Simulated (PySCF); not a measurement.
Level of theory: PBE-D3(BJ)/def2-TZVP // B3LYP-D3(BJ)/def2-SVP (PySCF 2.14.0). Isolated molecules, 0 K electronic values unless said otherwise. One relaxed conformer stands for a flexible species; it need not be the lowest. Excitations are Tamm–Dancoff values on a coarser integration grid. The basis has no diffuse functions, so Rydberg states are missing or too high.

Reference species (SMILES): `C[N](C)[Al]([N](C)C)[N](C)C` (neutral, multiplicity 1).

```yaml
HOMO–LUMO gap: 4.12 eV
S1 excitation (TDA): 4.16 eV
```

Changed species: `[N](C)([Al]([I])[I])C` (C–N–Al–I torsion 0°) (2 of 3 N(CH3)2 replaced by I; the reference has 0 of 3 N(CH3)2 replaced by I).

### Question
Predict the effect on the HOMO–LUMO gap and S1 excitation (TDA).

### Answer
the HOMO–LUMO gap decreases by 0.52 eV, to 3.60 eV; the S1 excitation (TDA) falls by 0.46 eV, to 3.70 eV.
